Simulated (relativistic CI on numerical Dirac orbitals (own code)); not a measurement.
**W IV: calculation against measurement**

Method of calculation: Dirac-Coulomb-Breit CI, orbitals from a KLI potential per configuration, model QED, valence Slater integrals scaled by 0.85, P86 correlation energy added to each configuration (own radial code, finite nucleus).

CI space (outside the closed core [Kr] 4d10 4f14 5s2): 5p6.5d3, 5p6.5d2.6s, 5p6.5d.6s2, 5p6.5d2.6p, 5p6.5d2.5f, 5p6.5d.6s.6p, 5p6.5d2.5g, 5p6.5d2.6d, 5p6.5d2.7s, 5p6.5d.5f2, 5p6.5d2.7p, 5p6.5d.6p2, 5p5.5d4, 5p6.5d2.7d, 5p6.5d.6s.7s, 5p6.5d2.6f. Levels of other configurations are missing.

```csv
Configuration,Term (tabulated),J,Measured (cm⁻¹),Computed,Error,Purity (%)
5p6.5d3,4F,3/2,0.0,0,0,90
5p6.5d3,4F,5/2,3537.5,2986,-551,97
5p6.5d3,4F,7/2,6744.6,5901,-844,94
5p6.5d3,4F,9/2,9256.4,8409,-847,80
5p6.5d3,4P †,1/2,11772.9,11760,-13,62
5p6.5d3,2G,7/2,15260.9,14854,-407,91
5p6.5d3,4P,5/2,17189.9,16539,-651,91
5p6.5d3,2P †,1/2,18364.8,17726,-639,58
5p6.5d3,2D †,3/2,18519.0,43205,24686,98
5p6.5d3,2H,11/2,22223.1,21660,-563,100
5p6.5d3,2D,5/2,22766.4,22108,-658,85
5p6.5d3,2F,5/2,27937.6,28104,166,84
5p6.5d3,2F,7/2,28412.1,28302,-110,92
5p6.5d2.6s,4F,3/2,32692.4,36758,4066,95
5p6.5d2.6s,4F,5/2,35093.8,38930,3836,92
5p6.5d2.6s,4F,7/2,39029.7,42510,3481,97
5p6.5d2.6s,4F,9/2,43224.4,46392,3167,96
5p6.5d3,2D,5/2,43286.6,42768,-518,89
5p6.5d2.6s,4P,1/2,45516.9,49583,4066,96
5p6.5d2.6s,4P,3/2,47679.6,51407,3727,91
5p6.5d2.6s,2D,3/2,51860.4,55675,3814,76
5p6.5d2.6s,2F †,7/2,52828.2,56632,3803,67
5p6.5d2.6s,2D †,5/2,56415.5,59586,3170,59
5p6.5d2.6s,2G,9/2,57050.1,60648,3598,95
5p6.5d2.6s,2G,7/2,58372.5,61856,3484,71
5p6.5d2.6s,2P,1/2,59628.2,63877,4249,89
5p6.5d2.6s,2P,3/2,64681.0,68330,3649,85
5p6.5d2.6s,2S,1/2,77607.9,81220,3612,93
5p6.5d2.6p,4G° †,5/2,85290.0,88066,2776,65
5p6.5d.6s2,2D,3/2,87172.2,93957,6785,94
5p6.5d2.6p,4G°,7/2,92845.7,94963,2117,80
5p6.5d.6s2,2D,5/2,94725.1,100943,6218,95
5p6.5d2.6p,4D° †,1/2,98463.7,100996,2532,68
5p6.5d2.6p,4G° †,9/2,99028.3,100920,1891,60
5p6.5d2.6p,4D° †,5/2,103216.5,105268,2051,61
5p6.5d2.6p,4D°,1/2,103682.4,105601,1918,83
5p6.5d2.6p,2G° †,7/2,106730.4,108456,1725,60
5p6.5d2.6p,2G° †,7/2,108872.0,113464,4592,56
5p6.5d2.6p,4D°,3/2,108922.3,110247,1324,74
5p6.5d2.6p,4G°,11/2,109190.3,109999,809,96
5p6.5d2.6p,2F° †,5/2,110658.5,112724,2066,61
5p6.5d2.6p,4P° †,3/2,113533.1,115152,1619,63
5p6.5d2.6p,2G°,9/2,115422.9,117645,2222,85
5p6.5d2.6p,4D° †,7/2,116110.4,117627,1516,58
```

Measured levels from J. Phys. B 45, 035001 (2012); pairs were made by configuration, J and term (by the parent term or in order of energy where a name repeats, and in order of energy where the table uses no LS term). Purity is the weight of the leading LS term in the computed level.

Mean error of the excited levels by configuration (cm⁻¹): 5p6.5d3 1466 (-498 without †); 5p6.5d2.6s 3695 (3729 without †); 5p6.5d2.6p 2083 (1678 without †); 5p6.5d.6s2 6502. Over the 43 excited levels shown the mean absolute error is 2896 cm⁻¹ and the largest 24686, and the median relative error of those above 1,000 cm⁻¹ is 3.8 %. Of these pairs 14 are doubtful; for the other 29 the mean difference is 2464 cm⁻¹ and the largest 6785. Even a pair in which no doubt was found can be wrongly paired or wrongly tabulated, most likely where its miss stands apart from the others of its configuration. Up to 116110 cm⁻¹ the extract of the source used here holds 67 excited levels; those that are not shown can miss by more.

† marks a pair whose pairing or tabulated value may be wrong. One reason is a purity under 70 % in a level that the table gives with an LS term; the others (energies in cm⁻¹) are:
- 5p6.5d3 2D, J = 3/2 at 18519.0: the name repeats in the configuration.
- 5p6.5d2.6p 4D°, J = 7/2 at 116110.4: the computed level holds only 58 % of that term; the name repeats in the configuration.

The run behind this needed 2.2 s of wall time on one thread (processor not recorded).
